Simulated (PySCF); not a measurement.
## A search over the determinants of MgAt

Unrestricted PBE0; Mg def2-SVPD, At def2-SVPD with ECP60; scalar-relativistic core potentials (PySCF 2.14). Outer shells of the fragments: Mg 3s2; At 5d10 6s2 6p5.

Followed along the bond (rough minima from three points):

| 2Ms+1 | unpaired | ⟨S²⟩ at the start | R at minimum (Å) | Te (eV) |
| --- | --- | --- | --- | --- |
| 2 | σ ↑ | 0.75 | 2.71 | 0.00 |
| 4 | σ ↑, π ↑↑ | 3.75 | none in the scan | ≤ 4.27 |

Solutions found at the starting distance of 2.780 Å, counted from the lowest of them; the search is not exhaustive and high or unbound solutions are not listed, so other states can lie among these:

| 2Ms+1 | unpaired | term | E (eV) | ⟨S²⟩ | ⟨Lz²⟩ | μ (D) |
| --- | --- | --- | --- | --- | --- | --- |
| 2 | σ ↑ | ²Σ⁺ | 0.00 | 0.75 | 0.00 | -3.50 |
| 2 | π ↑ | ²Π | 2.84 | 0.75 | 1.00 | 3.46 |
| 2 | π ↑ | ²Π | 2.85 | 0.77 | 1.00 | -3.44 |
| 4 | σ ↑, π ↑↑ | mixed | 4.43 | 3.75 | 2.01 | 3.26 |
| 4 | σ ↑, π ↑↑ | mixed | 4.58 | 3.75 | 2.01 | 3.51 |
| 4 | σ ↑↑, π ↑ | ⁴Π | 5.44 | 3.75 | 1.02 | 0.07 |
| 4 | σ ↑↑, π ↑ | ⁴Π | 5.47 | 3.75 | 1.00 | 2.34 |
| 4 | σ ↑↑↑ | ⁴Σ⁺ | 6.48 | 3.75 | 0.00 | 0.62 |

A term symbol is given only where ⟨S²⟩ and ⟨Lz²⟩ are close to those of a pure state; real π, δ and φ orbitals otherwise mix terms. A positive dipole means Mg(−)At(+).

Spin–orbit coupling is left out, which matters for elements this heavy, above all for dissociation energies. Counting both spins, an empty level lies below a filled one in some of these solutions, because spin and occupation are held.

Timing: the PySCF run behind this (2 atoms in its input) took 6.5 s of wall time on one thread of Arm Neoverse V2. The host was shared with other jobs.
